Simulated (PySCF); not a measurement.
Isomers of C6H13BNP, mass 141.088 u with the commonest isotopes. Level of theory: PySCF, PBE0-D3(BJ)/def2-SVP geometry optimisation, gas phase. One conformer each, none proved a minimum here; rigid rotors.

Question: Order these by rotational constant C, largest first.
A. `[CH3:1][P+:2]([CH3:3])([BH2-:4][C:5]#[N:6])[CH:7]1[CH2:8][CH2:9]1` with C1–P2–B4–C5 56°, C1–P2–C7–C8 -45°
B. `[BH3-:1][P+:2]1([CH2:3][CH2:4][C:5]#[N:6])[CH2:7][CH2:8][CH2:9]1` with B1–P2–C3–C4 -52°, P2–C3–C4–C5 180°, B1–P2–C7–C8 -138°, P2–C7–C8–C9 17°, C7–C8–C9–P2 -17°, B1–P2–C9–C8 137°
C. `[CH3:1][C@@H:2]1[CH2:3][CH2:4][P@+:5]1([CH3:6])[BH2-:7][C:8]#[N:9]` with C4–P5–B7–C8 -38°, C1–C2–C3–C4 -101°, C2–C3–C4–P5 -16°, C3–C4–P5–C6 -91°, C1–C2–P5–C4 104°
D. `[CH3:1][CH2:2][P@H+:3]([BH2-:4][C:5]#[N:6])[CH:7]1[CH2:8][CH2:9]1` with C1–C2–P3–B4 -179°, C2–P3–B4–C5 177°, C2–P3–C7–C8 -88°

Answer: C (944.3 MHz), A (889.2 MHz), D (689.1 MHz), B (646.3 MHz).

Question: Order these by rotational constant A, largest first.
A. `[CH3:1][CH2:2][P@H+:3]([BH2-:4][C:5]#[N:6])[CH:7]1[CH2:8][CH2:9]1` with C1–C2–P3–B4 -179°, C2–P3–B4–C5 177°, C2–P3–C7–C8 -88°
B. `[CH3:1][P+:2]([CH3:3])([BH2-:4][C:5]#[N:6])[CH:7]1[CH2:8][CH2:9]1` with C1–P2–B4–C5 56°, C1–P2–C7–C8 -45°
C. `[CH3:1][C@@H:2]1[CH2:3][CH2:4][P@+:5]1([CH3:6])[BH2-:7][C:8]#[N:9]` with C4–P5–B7–C8 -38°, C1–C2–C3–C4 -101°, C2–C3–C4–P5 -16°, C3–C4–P5–C6 -91°, C1–C2–P5–C4 104°
D. `[BH3-:1][P+:2]1([CH2:3][CH2:4][C:5]#[N:6])[CH2:7][CH2:8][CH2:9]1` with B1–P2–C3–C4 -52°, P2–C3–C4–C5 180°, B1–P2–C7–C8 -138°, P2–C7–C8–C9 17°, C7–C8–C9–P2 -17°, B1–P2–C9–C8 137°

Answer: D (2415 MHz), A (1822 MHz), C (1725 MHz), B (1584 MHz).

Question: Order these by out-of-plane moment Σ m c² = (Ia + Ib − Ic)/2, largest first.
A. `[CH3:1][P+:2]([CH3:3])([BH2-:4][C:5]#[N:6])[CH:7]1[CH2:8][CH2:9]1` with C1–P2–B4–C5 56°, C1–P2–C7–C8 -45°
B. `[BH3-:1][P+:2]1([CH2:3][CH2:4][C:5]#[N:6])[CH2:7][CH2:8][CH2:9]1` with B1–P2–C3–C4 -52°, P2–C3–C4–C5 180°, B1–P2–C7–C8 -138°, P2–C7–C8–C9 17°, C7–C8–C9–P2 -17°, B1–P2–C9–C8 137°
C. `[CH3:1][CH2:2][P@H+:3]([BH2-:4][C:5]#[N:6])[CH:7]1[CH2:8][CH2:9]1` with C1–C2–P3–B4 -179°, C2–P3–B4–C5 177°, C2–P3–C7–C8 -88°
D. `[CH3:1][C@@H:2]1[CH2:3][CH2:4][P@+:5]1([CH3:6])[BH2-:7][C:8]#[N:9]` with C4–P5–B7–C8 -38°, C1–C2–C3–C4 -101°, C2–C3–C4–P5 -16°, C3–C4–P5–C6 -91°, C1–C2–P5–C4 104°

Answer: D (90.83 u·Å²), A (79.81 u·Å²), B (57.33 u·Å²), C (24.16 u·Å²).

```json
{"SMILES": "C[P+](C)([BH2-]C#N)C1CC1", "point group": "C1", "Ia (u·Å²)": "318.96", "Ib (u·Å²)": "409.00", "Ic (u·Å²)": "568.33", "κ": "0.00", "μa (D)": "7.45", "μb (D)": "1.16", "μc (D)": "0.91"}
{"SMILES": "[BH3-][P+]1(CCC#N)CCC1", "point group": "C1", "Ia (u·Å²)": "209.26", "Ib (u·Å²)": "687.32", "Ic (u·Å²)": "781.93", "κ": "-0.90", "μa (D)": "3.64", "μb (D)": "3.78", "μc (D)": "0.45"}
{"SMILES": "C[C@@H]1CC[P@+]1(C)[BH2-]C#N", "point group": "C1", "Ia (u·Å²)": "292.99", "Ib (u·Å²)": "423.85", "Ic (u·Å²)": "535.18", "κ": "-0.36", "μa (D)": "7.60", "μb (D)": "0.11", "μc (D)": "0.19"}
{"SMILES": "CC[P@H+]([BH2-]C#N)C1CC1", "point group": "C1", "Ia (u·Å²)": "277.43", "Ib (u·Å²)": "504.24", "Ic (u·Å²)": "733.35", "κ": "-0.45", "μa (D)": "7.88", "μb (D)": "1.55", "μc (D)": "0.09"}
```

Timing: 4 timed runs behind this (PBE0-D3(BJ)/def2-SVP geometry optimisation; inputs of 22 atoms) needed 80 s to 3.9 min of wall time each, on one thread of various AMD EPYC and Arm Neoverse processors. The hosts were shared with other jobs, which can slow a run.
